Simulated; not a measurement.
Input (PBE/def2-TZVPD):

Input:
```yaml
crystal:
  periodic: [false, false, false]
  atoms:
    - {symbol: Ga, position_ang: [0.33229674, 0.09962386, 0.36596543]}
    - {symbol: O, position_ang: [0.54446695, 0.03557473, -1.56196276]}
    - {symbol: H, position_ang: [-0.29118963, -0.18596325, -1.99132501]}
    - {symbol: O, position_ang: [-1.55636113, -0.33894457, 0.44754231]}
    - {symbol: H, position_ang: [-1.91485587, -0.47541784, -0.43823955]}
basis:
  gaussian:
    orbitals: def2-TZVPD
hamiltonian:
  xc: {name: PBE}
total_charge: -1
output: {forces: true}
```

Output:

```
Functional definition: PBE
integrals: 0.06 GiB planned
846 factors; their error is unknown
mean field: 0.48 GiB planned
mean field evaluation 1: about -56494.6621 eV, gradient 4.3e1 eV
mean field evaluation 2: about -56480.1266 eV, gradient 1.0e2 eV
mean field evaluation 4: about -56497.0910 eV, gradient 1.9e0 eV
mean field evaluation 8: about -56497.0706 eV, gradient 2.6e-1 eV
mean field evaluation 16: about -56497.0707 eV, gradient 5.6e-5 eV
mean field -56497.07071402 eV, -2076.2290536503 hartree, gradient 5.4e-5 eV, S^2 0.000000; 0 other end points of the search recorded, 0 dependent functions left out
the calculation of the forces begins
reference -56497.07075366 eV, -2076.2290551069 hartree; 25, 25 occupied and 127, 127 virtual orbitals, 846 factors
Total energy: -56497.07075366 eV, -2076.2290551069 hartree
Atom 0 at     0.332297     0.099624     0.365965 Å, force    -0.026361    -0.007903    -0.029032 eV/Å
Atom 1 at     0.544467     0.035575    -1.561963 Å, force     0.521132     0.129068     0.113890 eV/Å
Atom 2 at    -0.291190    -0.185963    -1.991325 Å, force    -0.422034    -0.109800    -0.181557 eV/Å
Atom 3 at    -1.556361    -0.338945     0.447542 Å, force     0.074021     0.049361     0.541565 eV/Å
Atom 4 at    -1.914856    -0.475418    -0.438240 Å, force    -0.146758    -0.060726    -0.444866 eV/Å
Dipole moment:    -0.158984    -0.047664    -0.175092 e Å
```
